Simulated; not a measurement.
Final energies of [C3H9O3Si]+ in kcal/mol relative to the state "singlet", each level at its own relaxed geometry (unnamed code in def2-SVP; open shells unrestricted; singlets unrestricted at PBE, unrestricted at r2SCAN, unrestricted at PBE0). A star marks a level that ends at another structure (bonds, symmetry or shape) than PBE0. These are local relaxations, not a global search.

The multiplicity alone is fixed; the levels may sit in different spatial states of the open shells.

The structure taken as zero, at PBE0/def2-SVP:

```xyz
16

C     -0.7300     2.7035    -0.1044
O      0.1307     1.5672     0.0700
Si     0.0001     0.0001     0.0002
O      1.2570    -0.9074     0.2731
C      2.6412    -0.7161     0.6043
O     -1.3872    -0.6595    -0.3436
C     -1.9112    -1.9874    -0.5000
H     -1.7508     2.3885    -0.3567
H     -0.7267     3.2701     0.8348
H     -0.3099     3.3177    -0.9101
H      2.8830     0.3519     0.6821
H      2.8269    -1.2201     1.5607
H      3.2397    -1.1864    -0.1855
H     -2.7165    -2.1156     0.2336
H     -2.3181    -2.0662    -1.5155
H     -1.1280    -2.7403    -0.3429
```
Charge +1, spin multiplicity 1.

```tsv
state	ends at PBE0 as	PBE	r2SCAN	PBE0
singlet	bonds of the start (C3h)	0.0	0.0	0.0
triplet	bonds of the start (C1)	60.7*	65.7*	74.2
```

* triplet, PBE: same bonds (Cs); against PBE0: O–Si 1.68/1.69 against 1.61/1.69/1.71 Å; sorted bond angles differing by up to 14°; C–O–Si–O torsions 54/55/121/130° against 25/87/91/105/159/162°, perhaps another electronic state.
* triplet, r2SCAN: same bonds (Cs); against PBE0: O–Si 1.66/1.67 against 1.61/1.69/1.71 Å; sorted bond angles differing by up to 14°; C–O–Si–O torsions 55/122/130° against 25/87/91/105/159/162°, perhaps another electronic state.
